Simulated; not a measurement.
Neutral meitnerium, 109 electrons, occupied as [Rn] 5f14 6d7 7s1 7d1 (a chosen configuration; the ground configuration is not known). All-electron calculation, scalar-relativistic Kohn-Sham, SCAN, spin-polarised, spherical densities, finite nucleus; open shells are filled with parallel spins first (spin-orbit coupling, left out, can overturn this in heavy ions); meta-GGA in the generalised Kohn-Sham scheme; Fermi nuclear charge, rms radius 6.02 fm (estimated from 0.836 A^(1/3) + 0.57 fm). Program: a radial shooting solver on a logarithmic mesh with Libxc functionals.

Normalised radial functions P(r) = r R(r), r in bohr:

r            5f up
0.0009413   0.0000
0.001609    0.0000
0.00275     0.0000
0.0047      0.0000
0.008033    0.0002
0.01362     0.0014
0.02328     0.0087
0.03979     0.0463
0.068       0.1921
0.1162      0.5254
0.1986      0.6816
0.3395     -0.1760
0.5757     -1.2137
0.9839     -0.8986
1.682      -0.2318
2.874      -0.0191
4.912      -0.0003
8.396      0.0000
14.35      0.0000
24.33      0.0000

5f up: eigenvalue -55.943 eV, 1 radial node at r = 0.316 bohr, <r> = 0.776 bohr, 90 % of the charge inside 1.18 bohr.

Empty levels of this run are not shown, since the potential may be unsettled where no density lies.

The run behind this took 0.39 s on one thread (processor not recorded).
